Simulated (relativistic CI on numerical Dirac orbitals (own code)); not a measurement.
**What each ingredient does to the levels of Hs⁴⁴⁺**

Base calculation: Dirac-Coulomb-Breit CI, KLI orbitals optimised for each configuration, QED by a radiative potential, unscaled Slater integrals.

CI space (outside the closed core [Kr] 4d10): 4f¹⁴5s²5p², 4f¹⁴5s5p³, 4f¹⁴5s²5p5d, 4f¹⁴5p⁴, 4f¹⁴5s²5d², 4f¹⁴5s²5p5f, 4f¹⁴5s5p²5d, 4f¹⁴5s²5p5g, 4f¹⁴5s²5f², 4f¹⁴5s5p²5f, 4f¹⁴5p²5d², 4f¹²5s²5p⁴, 4f¹⁴5s²5d5f, 4f¹⁴5s5p²5g, 4f¹⁴5p³5d, 4f¹⁴5s5p5d², 4f¹⁴5s²5p6s, 4f¹³5s²5p³, 4f¹⁴5s²5g², 4f¹³5s5p⁴, 4f¹⁴5s²5d6s, 4f¹⁴5p²5f², 4f¹⁴5s²5d5g, 4f¹⁴5s²5p6p, 4f¹⁴5p³5f, 4f¹⁴5s5p5d5f, 4f¹⁴5s²5f6s, 4f¹⁴5p³6s, 4f¹⁴5s5p5d6s, 4f¹³5s5p³5d, 4f¹³5s²5p5d², 4f¹⁴5p²5g², 4f¹⁴5s5p²6s, 4f¹⁴5s²5p6d, 4f¹³5s²5p²5d, 4f¹⁴5s²5f5g. Levels of other configurations are missing.

Variants: (1) valence Slater integrals scaled by 0.9; (2) configuration mixing switched off. Shifts of the energy above 4f¹⁴5s²5p² ³P0, in eV, for the lowest level and the first level of each name with at least 55 % of one term (blank where a level changes its place among those of its configuration and J or its character, or is not in the variant):

| Level | Base | Δ(1) | Δ(2) |
| --- | --- | --- | --- |
| 4f¹⁴5s²5p² ³P0 | 0.000 | 0.000 | 0.000 |
| 4f¹⁴5s²5p² ³P1 | 206.267 | +0.495 | +0.166 |
| 4f¹⁴5s²5p² ¹D2 | 209.687 | +0.176 | +0.433 |
| 4f¹⁴5s²5p5d ³F°2 | 362.990 | +0.909 | -0.062 |
| 4f¹⁴5s²5p² ³P2 | 418.750 | +0.522 | +1.194 |
| 4f¹⁴5s²5p² ¹S0 | 426.517 | -0.222 | +1.606 |
| 4f¹⁴5s5p³ ³D°3 | 519.285 | +0.881 | +1.115 |
| 4f¹⁴5s5p³ ³P°0 | 523.719 | +0.494 | +1.564 |
| 4f¹⁴5s5p³ ¹D°2 | 531.764 | -0.202 | +2.423 |
| 4f¹⁴5s²5p5d ³P°0 | 583.387 | -0.010 | -0.810 |
| 4f¹⁴5s²5p5d ³P°1 | 583.718 | +0.029 | +0.308 |
| 4f¹⁴5s²5p5f ³G3 | 596.454 | +0.725 | +1.234 |
| 4f¹⁴5s²5p5d ³F°4 | 609.766 | +1.106 | +0.375 |
| 4f¹⁴5s²5p5d ³D°3 | 625.425 | -0.532 | +0.126 |
| 4f¹⁴5s²5p5d ¹P°1 | 627.702 | -0.684 | +0.606 |
| 4f¹⁴5p⁴ ³P2 | 634.468 | +1.027 | +4.360 |
| 4f¹⁴5p⁴ ¹S0 | 641.403 | +0.446 | +5.469 |
| 4f¹³5s²5p³ ³D1 | 657.910 | +0.593 | -0.139 |
| 4f¹⁴5s5p²5d ⁵D0 | 664.514 | +1.968 | -1.373 |
| 4f¹⁴5s5p²5d ³P0 | 698.887 | -1.140 | +0.799 |

At this charge energies of transitions that change n are usually good to better than 1 %, and those within a shell (Δn = 0) to a few per cent.

Ionisation energy from the two ground configurations alone: base 1963.38 eV.

LS names give the leading component of a level, which can be under half, so a name can repeat, a term be missing and a line seem to break the LS rules.

Run times: 3 timed runs behind this took 12 to 13 s of wall time each, on one thread (processor not recorded).
